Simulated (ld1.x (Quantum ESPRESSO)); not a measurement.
# LDA (PZ) ultrasoft dataset for Md (Z = 101), scalar-relativistic all-electron reference.

* Element: mendelevium (Md)
* Generator: ld1.x (Quantum ESPRESSO) 7.5
* Type: ultrasoft
* Functional: LDA (PZ)
* Relativity: scalar-relativistic
* Frozen core: [Xe] 4f14 5d10
* Valence charge: 23
* Reference configuration: 5f13 6s2 6p6 6d0 7s0 7p0 (charge +2)
* Partial waves: 6s (bound): rcut 1.90, rcutus 2.05 bohr; 7s (bound, empty): rcut 1.90, rcutus 2.05 bohr; 6p (bound): rcut 2.00, rcutus 2.15 bohr; 7p (bound, empty): rcut 2.00, rcutus 2.15 bohr; 6d (bound, empty): rcut 1.95, rcutus 2.70 bohr; 6d channel at -0.05 Ry: rcut 1.95, rcutus 2.70 bohr; 5f (bound): rcut 0.95, rcutus 1.00 bohr; 5f channel at -0.2 Ry: rcut 0.95, rcutus 1.00 bohr
* Local potential: all-electron potential smoothed inside 0.75 bohr (lloc = -1)
* Core correction: none
* Augmentation charge: PSQ, radius 0.85 bohr

All-electron outer shells of the reference configuration (LDA (PZ), scalar-relativistic, ld1.x):

```csv
shell,level (eV),outermost node (bohr),outermost maximum (bohr)
5p,-307.14,0.35,0.60
5d,-156.53,0.37,0.67
6s,-77.46,0.65,1.12
6p,-40.55,0.75,1.38
5f,-20.59,0.36,0.81
7s,-16.09,1.46,2.78
6d,-13.20,0.89,2.09
7p,-9.94,1.89,3.75
```

Results:

```json
{
  "Largest excitation error": "-31 meV (all-electron minus pseudo) for 5f12 6s2 6p6 6d0 7s0 7p0, out of 7 test configurations",
  "Lowest eigenvalue of the overlap operator": "-0.15 (d channel); it is negative, so in a basis up to 400 Ry S is not positive definite and the file is unfit for use",
  "Density cutoff estimated by the generator": "740 Ry"
}
```

The ghost test of this file was not conclusive. Its overlap operator is not positive definite in a basis up to 400 Ry (lowest eigenvalue s -0.01, p -0.07, d -0.15), so the file is unfit for use: the generalised eigenproblem breaks down once the basis is large enough, and its test numbers describe a broken file.

Generation and tests took about 4 s on one core of a shared server CPU.
